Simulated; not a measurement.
Reaction (substitution at a C–N bond): `C=C(N)CN` + H₂Se → `C=C([SeH])CN` + NH₃

Gas-phase electronic energies from the program, PBE0-D4/def2-TZVP geometries. CBS: MP2 limit from def2 TZ/QZ plus the TZ coupled-cluster correction, frozen cores. This one scheme is used for every species. Functionals use def2-TZVPP. B3LYP here is the variant with VWN-RPA as its local correlation; programs differ in this. For Se outer-core shells are correlated without core-valence functions, which leaves a few kJ/mol of doubt a bond. Scalar relativity is left out up to krypton. Each species was taken in one conformer, which may not be the lowest.

| level | ΔE (kJ/mol) | difference from CCSD(T)/CBS |
| --- | --- | --- |
| r2SCAN-D4 | 7.4 | 10.6 |
| B3LYP-D4 | 6.2 | 9.4 |
| ωB97X-V | 10.0 | 13.2 |
| ωB97M-V | 8.0 | 11.2 |
| B2PLYP | 5.0 | 8.2 |
| PBE | 7.8 | 11.0 |
| r2SCAN | 8.1 | 11.3 |
| B3LYP | 12.4 | 15.6 |
| SCS-MP2/def2-TZVPP | -5.3 | -2.1 |
| CCSD/def2-TZVPP | 1.7 | 4.9 |
| CCSD(T)/def2-TZVPP | -1.9 | 1.3 |
| HF/def2-QZVPP | 21.0 | 24.2 |
| MP2/def2-QZVPP | -9.9 | -6.7 |
| SCS-MP2/def2-QZVPP | -5.9 | -2.7 |
| HF/CBS(def2) | 21.1 | 24.3 |
| MP2/CBS(def2) | -10.5 | -7.3 |
| CCSD(T)/CBS | -3.2 | 0 |

Largest T1 diagnostic among the species: 0.011.

The D4 term adds −6.3 kJ/mol with B3LYP and −3.3 kJ/mol with PBE0; it sums over pairs of atoms, weighted by their polarisabilities, and B3LYP, whose exchange is more repulsive, gets the larger term. From PBE to PBE0 (25 % exact exchange), in def2-TZVPP and without D4, ΔE moves by +3.0 kJ/mol. In def2-TZVPP, CCSD(T) changes the Hartree–Fock value by −22.7 kJ/mol (the triples alone add −3.7 kJ/mol) and MP2 changes it by −30.1 kJ/mol.

CCSD(T)/CBS has its own doubt, a few kJ/mol and more with outer-core shells, so smaller differences from it don't rank the levels.

Wall times of runs on species here (3 to 13 atoms): PBE0-D4/def2-TZVPP single point (4 runs), 0.46 to 4.7 s each; B97M-V/def2-TZVPP single point (3 runs), 1.2 to 7 s each; wB97X-V/def2-TZVPP single point (4 runs), 1.3 to 12 s each; PBE0-D4/def2-TZVP vibrational analysis (3 runs), 4.5 s to 2.2 min each; PBE0-D4/def2-TZVP relaxation (4 runs), 2.4 to 57 s each; CCSD(T)/def2-TZVPP single point (4 runs), 1.4 s to 7.2 min each. They ran on 2 to 4 threads of various AMD EPYC and Arm Neoverse processors. The hosts were shared, so the times are rough. The program was a development build.
